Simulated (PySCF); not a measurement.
A mixed set of molecules. Method used: PySCF, TDDFT CAM-B3LYP/def2-SVPD, vertical, gas phase, core orbitals frozen in the response. Geometries: GFN2-xTB; one conformer of each isolated species. Triplets are in the Tamm–Dancoff approximation. 'Strongest' means the level of largest summed f among the lowest 8 singlets; it needn't be the same kind of state in each.

Problem. Rank by computed LUMO energy, lowest first.
A. `C(#C[SiH2]F)[Si@H](Cl)CC`
B. `F[C@@H](Cl)[C@H]1C=C[SiH2][SiH2]1`
C. `C=C[Si@@]1(Cl)C[SiH2][C@H]1F`
D. `F[SiH2][SiH2]C1=C(Cl)CC1`
E. `C1[C@@H](O[C@@H](C1)F)O[SiH3]`
F. `C=C(F)[C@@H]1[SiH2]C[Si@@H]1Cl`
G. `O(C)[Si@@H](C=O)[C@@H](C)F`
H. `C=C[Si@@H](Cl)/C(F)=C\[SiH3]`

Solution. G (-0.55 eV), A (-0.32 eV), H (-0.16 eV), C (0.10 eV), D (0.28 eV), B (0.47 eV), F (0.62 eV), E (1.11 eV).

```
                           SMILES  LUMO (eV)  f (strongest)  strongest (eV)  f (S1)  HOMO (eV)    S1 mainly
         CO[Si@@H](C=O)[C@@H](C)F      -0.55           0.11            7.73   0.001      -8.53    H→L (94%)
          CC[Si@@H](Cl)C#C[SiH2]F      -0.32           0.43            8.00   0.001      -9.69    H→L (66%)
     C=C[Si@@H](Cl)/C(F)=C\[SiH3]      -0.16           0.33            6.15   0.328      -9.19    H→L (94%)
     C=C[Si@@]1(Cl)C[SiH2][C@H]1F       0.10           0.23            6.60   0.029      -8.90    H→L (62%)
         F[SiH2][SiH2]C1=C(Cl)CC1       0.28           0.24            6.17   0.015      -8.64    H→L (90%)
F[C@@H](Cl)[C@H]1C=C[SiH2][SiH2]1       0.47           0.10            6.69   0.009      -9.21  H-1→L (75%)
   C=C(F)[C@@H]1[SiH2]C[Si@@H]1Cl       0.62           0.36            6.73   0.004      -8.15    H→L (76%)
       F[C@@H]1CC[C@H](O[SiH3])O1       1.11           0.06            8.39   0.006      -9.80    H→L (52%)
```

H and L stand for HOMO and LUMO.

- `CO[Si@@H](C=O)[C@@H](C)F`: Löwdin shares by element: HOMO oxygen 47% or more, carbon 21% or more, silicon 11%, hydrogen 10% or more; LUMO carbon 40% or more, oxygen 33% or more, silicon 12%, hydrogen 6% or more.
- `CC[Si@@H](Cl)C#C[SiH2]F`: Löwdin shares by element: HOMO carbon 60% or more, silicon 10% or more (atoms not listed hold the other 29%); LUMO carbon 46% or more, silicon 29% (atoms not listed hold the other 26%).
- `C=C[Si@@H](Cl)/C(F)=C\[SiH3]`: Löwdin shares by element: HOMO carbon 64% or more, fluorine 14%, silicon 7% or more (atoms not listed hold the other 15%); LUMO carbon 49% or more, silicon 23% (atoms not listed hold the other 28%).
- `C=C[Si@@]1(Cl)C[SiH2][C@H]1F`: Löwdin shares by element: HOMO carbon 31% or more, silicon 22%, fluorine 18% (atoms not listed hold the other 29%); LUMO carbon 44% or more, silicon 19% (atoms not listed hold the other 37%).
- `F[SiH2][SiH2]C1=C(Cl)CC1`: Löwdin shares by element: HOMO carbon 60% or more, chlorine 22% (atoms not listed hold the other 18%); LUMO silicon 54%, hydrogen 15% or more (atoms not listed hold the other 31%).
- `F[C@@H](Cl)[C@H]1C=C[SiH2][SiH2]1`: Löwdin shares by element: HOMO carbon 72% or more, silicon 7% or more (atoms not listed hold the other 21%); LUMO carbon 42% or more, silicon 22% (atoms not listed hold the other 36%).
- `C=C(F)[C@@H]1[SiH2]C[Si@@H]1Cl`: Löwdin shares by element: HOMO carbon 70% or more, fluorine 6% (atoms not listed hold the other 24%); LUMO silicon 35%, carbon 20% or more (atoms not listed hold the other 45%).
- `F[C@@H]1CC[C@H](O[SiH3])O1`: Löwdin shares by element: HOMO oxygen 44% or more, silicon 14%, hydrogen 11% or more, carbon 9% or more (atoms not listed hold the other 22%); LUMO carbon 18% or more, silicon 14%, oxygen 8% or more (atoms not listed hold the other 60%).

Without π bonds the low states are Rydberg-like; a valence basis with one diffuse set may place them up to an eV too high.

Timing: 8 timed runs behind this (TDDFT CAM-B3LYP/def2-SVPD; inputs of 16 to 17 atoms) took 75 s to 2.1 min of wall time each (median 99 s), on one thread of various Arm Neoverse processors. The hosts were shared, so the times are rough.
